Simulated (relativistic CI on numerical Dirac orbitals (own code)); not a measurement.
Energy levels of Db5+

Method of calculation: Dirac-Coulomb-Breit CI, orbitals from a KLI potential per configuration, model QED, valence Slater integrals scaled by 0.85, P86 correlation energy added to each configuration (own radial code, finite nucleus).

Configuration list (outside the closed core [Xe] 4f14 5d10): 5f14 6s2 6p6, 5f14 6s2 6p5 6d, 5f13 6s2 6p6 6d, 5f13 6s2 6p6 7s, 5f13 6s2 6p6 5g, 5f14 6s2 6p5 6f, 5f13 6s2 6p6 7p, 5f14 6s2 6p5 7s, 5f13 6s2 6p6 8s, 5f13 6s2 6p6 7d, 5f13 6s2 6p6 6f, 5f14 6s 6p6 6d, 5f14 6s2 6p5 7p, 5f13 6s2 6p6 8p, 5f13 6s2 6p6 7f, 5f13 6s2 6p6 9s, 5f13 6s2 6p6 8d, 5f13 6s2 6p6 9p, 5f14 6s2 6p5 8s, 5f14 6s2 6p5 7d, 5f14 6s 6p6 6f. Double excitations out of closed p, d and f shells are left out; levels of such configurations are missing from the list, as are those of other unlisted configurations, and high levels can miss mixing partners.

```
No.    Configuration  Term  J  E (cm⁻¹)    %  Landé g
  1     5f14 6s2 6p6    1S  0         0  100         
  2  5f13 6s2 6p6 6d   3P°  2    196138   78    1.419
  3  5f13 6s2 6p6 6d   3H°  5    202068   53    1.028
  4  5f13 6s2 6p6 6d   3D°  3    205642   46    1.177
  5  5f13 6s2 6p6 6d   3G°  4    207871   40    1.091
  6  5f13 6s2 6p6 6d   3H°  6    214346  100    1.166
  7  5f13 6s2 6p6 6d   3P°  1    215244   69    1.259
  8  5f13 6s2 6p6 6d   1D°  2    216043   50    1.060
  9  5f13 6s2 6p6 6d   3F°  4    220034   56    1.123
 10  5f13 6s2 6p6 6d   3D°  3    221143   43    1.136
 11  5f13 6s2 6p6 6d   3G°  5    222444   84    1.168
 12  5f13 6s2 6p6 6d   3H°  4    227775   78    0.844
 13  5f13 6s2 6p6 6d   3F°  2    230493   48    0.867
 14  5f13 6s2 6p6 6d   3P°  0    232396   93         
 15  5f13 6s2 6p6 6d   1P°  1    235205   73    0.909
 16  5f13 6s2 6p6 6d   3G°  3    235820   62    0.852
 17  5f13 6s2 6p6 6d   3D°  1    240709   64    0.815
 18  5f13 6s2 6p6 6d   3H°  5    242363   47    1.035
 19  5f13 6s2 6p6 6d   3D°  2    244036   50    0.982
 20  5f13 6s2 6p6 7s   3F°  4    245766   90    1.227
 21  5f13 6s2 6p6 7s   3F°  3    246114   25    1.020
 22  5f13 6s2 6p6 7s   1F°  3    247463   31    1.015
 23  5f13 6s2 6p6 6d   3G°  4    248708   49    1.059
 24  5f14 6s2 6p5 6d   3P°  0    258298   93         
 25  5f14 6s2 6p5 6d   3P°  1    263823   77    1.301
 26  5f13 6s2 6p6 7s   3F°  2    271574   64    0.832
 27  5f14 6s2 6p5 6d   3F°  3    271664   52    1.078
 28  5f13 6s2 6p6 7s   3F°  3    273010   53    1.046
 29  5f14 6s2 6p5 6d   3D°  2    273498   37    1.018
 30  5f14 6s2 6p5 6d   3F°  4    279274   98    1.250
 31  5f14 6s2 6p5 6d   1D°  2    282688   58    1.108
 32  5f14 6s2 6p5 6d   3D°  3    291590   66    1.223
 33  5f14 6s2 6p5 7s   3P°  2    308051   96    1.492
 34  5f14 6s2 6p5 7s   1P°  1    308997   54    1.108
 35  5f13 6s2 6p6 7p    3D  3    314069   60    1.217
 36  5f13 6s2 6p6 7p    3G  4    314594   43    1.076
 37  5f14 6s2 6p5 6d   1P°  1    330377   37    0.922
 38  5f13 6s2 6p6 7p    3G  3    340261   77    0.816
 39  5f13 6s2 6p6 7p    3F  2    341267   41    0.908
 40  5f13 6s2 6p6 7p    3G  5    351724  100    1.199
 41  5f13 6s2 6p6 7p    1D  2    351844   58    1.056
 42  5f13 6s2 6p6 7p    1F  3    353415   48    1.127
 43  5f13 6s2 6p6 7p    3F  4    354619   74    1.185
 44  5f14 6s2 6p5 7p    3P  1    373730   43    1.462
 45  5f14 6s2 6p5 7p    3D  2    375704   47    1.135
 46  5f13 6s2 6p6 7p    3D  1    376880   90    0.608
 47  5f13 6s2 6p6 7p    3G  4    378446   53    1.036
 48  5f13 6s2 6p6 7p    3F  2    379709   53    0.887
 49  5f13 6s2 6p6 7p    3F  3    380541   51    1.001
 50  5f14 6s2 6p5 7p    3D  3    411828   99    1.333
 51  5f14 6s2 6p5 7p    1P  1    411930   58    1.272
 52  5f14 6s2 6p5 7p    3P  2    415980   67    1.339
 53  5f14 6s2 6p5 7p    1S  0    419669   62         
 54  5f13 6s2 6p6 6f    3S  1    433029   58    1.756
 55  5f13 6s2 6p6 7d   3P°  2    434138   70    1.383
 56  5f13 6s2 6p6 6f    3P  2    434881   55    1.329
 57  5f13 6s2 6p6 6f    1I  6    434959   50    1.012
 58  5f13 6s2 6p6 6f    1P  1    435033   52    0.926
 59  5f13 6s2 6p6 7d   3H°  5    435279   50    1.030
 60  5f13 6s2 6p6 6f    3I  7    435390  100    1.142
 61  5f13 6s2 6p6 6f    3D  3    436042   66    1.241
 62  5f13 6s2 6p6 7d   3D°  3    436228   44    1.166
 63  5f13 6s2 6p6 7d   3G°  4    436864   44    1.088
 64  5f13 6s2 6p6 6f    3F  4    437068   48    1.129
 65  5f13 6s2 6p6 6f    1F  3    437168   55    0.991
 66  5f13 6s2 6p6 6f    3H  5    437264   48    1.046
 67  5f13 6s2 6p6 6f    1D  2    437322   53    0.998
 68  5f13 6s2 6p6 6f    3G  5    437862   65    1.127
 69  5f13 6s2 6p6 6f    3H  6    437993   91    1.151
 70  5f13 6s2 6p6 6f    1G  4    438001   52    1.065
```

Energies count from the lowest computed level; ° marks odd parity.

The mean weight of the leading LS term, summed over parents, in these 70 levels is 62 %, and that of the leading jj configuration (from the same eigenvectors) 90 %, so jj coupling describes them better and the LS labels are nominal.

At this charge configurations can still be misplaced by up to about 7 % of their energy. Levels and lines within the n = 5 or 6 shells can be off by up to 10 % or somewhat more, and those that change n by about 2 %, since core polarisation is missing. Levels that differ in their count of f electrons can be misplaced by several ten thousand cm⁻¹, since the correlation energy of f electrons is missing or only estimated; rates across such gaps can be off by orders of magnitude.

LS names give the leading component of a level, which can be under half, so a name can repeat, a term be missing and a line seem to break the LS rules.

Timing: the run behind this took 3.2 s of wall time on one thread of Intel Xeon Platinum 8488C (Sapphire Rapids). The host was shared with other jobs, which can slow a run.
